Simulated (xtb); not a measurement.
The xtb input:
```
$ xtb mol.xyz --gfn 1 --chrg 1 --alpb ch2cl2 --json

# file mol.xyz
20

C      2.86515613    -0.96154363     0.61130205
Si     1.55035669     0.17095118    -0.10480136
C      1.87778186     1.70436206    -1.13878481
O      0.06605082    -0.19759096     0.18624518
Si    -1.62845232    -0.52782508     0.44122636
C     -2.31400278     1.12660654     1.04837335
C     -2.22017945    -1.06852531    -1.27129565
H      3.31049285    -0.53127624     1.50783718
H      2.44733487    -1.93069133     0.88608136
H      3.67770529    -1.13097146    -0.09361661
H      1.01215334     2.36732624    -1.15514938
H      2.10906473     1.44260372    -2.17092771
H      2.72803022     2.26995542    -0.76051092
H     -1.51844973    -1.58093673     1.44480244
H     -3.35720140     1.02680467     1.33288060
H     -2.26377103     1.89653478     0.28089414
H     -1.77712957     1.49405564     1.91964961
H     -3.26413024    -1.36553785    -1.23888408
H     -2.13621373    -0.26793822    -2.00360067
H     -1.65548810    -1.91836414    -1.64693723
```

Task: Predict the HOMO-LUMO gap from GFN1-xTB with ALPB(ch2cl2) (xtb).

Result: 3.92 eV

Task: Predict the total energy from GFN1-xTB with ALPB(ch2cl2).

Result: -23.6434 Eh

Task: Give the partial charges in atom order at the level GFN1-xTB with ALPB(ch2cl2).

Result: C1 -0.12, Si2 0.61, C3 -0.12, O4 -0.35, Si5 0.43, C6 -0.19, C7 -0.19, H8 0.10, H9 0.10, H10 0.09, H11 0.10, H12 0.10, H13 0.09, H14 -0.04, H15 0.06, H16 0.07, H17 0.07, H18 0.06, H19 0.07, H20 0.07
